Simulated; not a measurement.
Exchange energies: the exact (Fock) value of the Kohn-Sham orbitals and density-functional approximations, as 100 (|E| - |E exact|)/|E exact|, negative where the magnitude is too small. Species: As [Ar] 3d10 4s2 4p3; Bk4+ [Rn] 5f7; Mg2+ [Ne]. Calculated with a radial shooting solver on a logarithmic mesh with Libxc functionals: non-relativistic Kohn-Sham, PBE, spin-polarised, spherical densities, point nucleus. Every spin shell is full or empty, so the densities are truly spherical. Functionals are evaluated on that one density, not self-consistently.

\begin{tabular}{lrrr}
functional & As & Bk4+ & Mg2+ \\ \hline
exact (hartree) & -81.3857 & -469.253 & -15.6336 \\
LDA & -5.61 & -3.51 & -8.67 \\
B88 & +0.19 & +0.04 & +0.06 \\
PW91 & +0.14 & +0.02 & -0.14 \\
PW86 & +0.22 & -0.47 & +0.63 \\
OPTX & +0.92 & +2.10 & +0.04 \\
B86b & +0.20 & -0.03 & +0.13 \\
G96 & +0.43 & +0.46 & +0.16 \\
TPSS & +0.05 & -0.49 & +0.38 \\
revTPSS & -0.67 & -0.90 & -0.21 \\
SCAN & +0.33 & -0.01 & +0.38 \\
r2SCAN & +0.07 & -0.24 & +0.18 \\
TASK & -2.44 & -1.69 & -2.50 \\
MVS & +0.11 & +0.03 & -0.05 \\
\end{tabular}

Run times: 3 timed runs behind this needed 0.16 to 0.48 s of wall time each, on one thread (processor not recorded).
